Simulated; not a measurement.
All-electron atom: Mt in [Rn] 5f14 6d5.5 7s2 7p1.5 (fractional occupations, a model configuration).

All-electron calculation, scalar-relativistic Kohn-Sham, PBE, spin-unpolarised, spherical densities, finite nucleus; Fermi nuclear charge, rms radius 6.02 fm (estimated from 0.836 A^(1/3) + 0.57 fm). Program: a radial shooting solver on a logarithmic mesh with Libxc functionals.

Energy parts (eV):
total: -1186116.66
kinetic: 1534116.24
electron-nucleus: -3128509.59
Hartree: 425892.15
exchange-correlation: -17615.46

Orbitals (lengths in bohr, moments of r in powers of bohr; <r^-3> diverges for s and p1/2; r(90%) holds 90 % of the orbital's charge):
\begin{tabular}{lrrrrr}
orbital & occ. & eigenvalue (eV) & <r^-3> & <1/r> & r(90%) \\ \hline
1s & 2 & -178476.2 & - & 174.5 & 0.0196 \\
2s & 2 & -35849.14 & - & 41.22 & 0.0685 \\
2p & 6 & -27460.39 & 101800 & 30.22 & 0.0708 \\
3s & 2 & -9533.372 & - & 14.79 & 0.167 \\
3p & 6 & -7285.483 & 26480 & 11.81 & 0.182 \\
3d & 10 & -5838.186 & 2420 & 10.68 & 0.173 \\
4s & 2 & -2679.091 & - & 6.478 & 0.344 \\
4p & 6 & -1950.776 & 7588 & 5.346 & 0.386 \\
4d & 10 & -1399.574 & 651.5 & 4.793 & 0.408 \\
4f & 14 & -876.0200 & 152.6 & 4.440 & 0.402 \\
5s & 2 & -674.9531 & - & 3.053 & 0.673 \\
5p & 6 & -434.8759 & 2113 & 2.522 & 0.780 \\
5d & 10 & -237.2181 & 158.1 & 2.145 & 0.902 \\
5f & 14 & -55.9533 & 25.31 & 1.681 & 1.18 \\
6s & 2 & -117.9160 & - & 1.360 & 1.41 \\
6p & 6 & -56.2413 & 391.1 & 1.045 & 1.79 \\
6d & 5.5 & -10.3333 & 15.58 & 0.6914 & 2.83 \\
7s & 2 & -11.2796 & - & 0.4994 & 3.70 \\
7p & 1.5 & -2.6792 & 26.81 & 0.3074 & 6.23 \\
\end{tabular}

The highest occupied level is 7p at -2.679 eV. Summed over all electrons, <r^2> = 98.40 bohr^2, which gives a Langevin (diamagnetic) susceptibility term of -77.9 x 10^-6 cm^3/mol. The density falls to 0.001 e/bohr^3 at r = 4.99 bohr.

Time and hardware: the calculation behind this took 0.26 s of wall time on one thread (processor not recorded).
